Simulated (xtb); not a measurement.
Someone meant to run xtb with GFN2-xTB on phenol (C$_{6}$H$_{6}$O), singlet, geometry from GFN2-xTB, atoms displaced at random by about 0.06 Å a coordinate.

The xtb input:
```
$ xtb mol.xyz --gfn 2 --chrg 0 --uhf 0 --ohess --alpb methannol --json

# file mol.xyz
13

O      2.17258947    -0.17123606    -0.34121468
C      0.88471465    -0.13858251    -0.08547960
C      0.01652585    -1.15140757    -0.56248678
C     -1.35595611    -0.93091055    -0.30757639
C     -1.74865106     0.11388863     0.38036028
C     -0.91482552     1.14332119     0.71718362
C      0.36609949     1.08032724     0.36964917
H      2.85092043     0.40369454     0.12370151
H      0.55448006    -2.04849629    -0.87659415
H     -1.89131611    -1.78214243    -0.66745294
H     -2.79633032     0.21202584     0.29040543
H     -1.33786035     2.06297851     1.04117427
H      1.02458153     1.91238364     0.75267322
```

It wrote (shortened):

```
   ID    Z sym.   atoms
    1    8 O      1
    2    6 C      2-7
    3    1 H      8-13

           -------------------------------------------------
          |                Calculation Setup                |
           -------------------------------------------------

########################################################################
[ERROR] Program stopped due to fatal error
-2- Could not setup defaults
-1- solv_model_loadInternalParam: solvent: 'methannol' is not parametrized
########################################################################
```

Question: Why isn't this the intended calculation, and what should change?

Answer: The solvent name is misspelt. The program stops before any SCF cycle: `-1- solv_model_loadInternalParam: solvent: 'methannol' is not parametrized`. Mend: a solvent from the ALPB list, or none as in the mended run.
```diff
-$ xtb mol.xyz --gfn 2 --chrg 0 --uhf 0 --ohess --alpb methannol --json
+$ xtb mol.xyz --gfn 2 --chrg 0 --uhf 0 --ohess --json
```
The mended run converges to -19.95415 Eh.
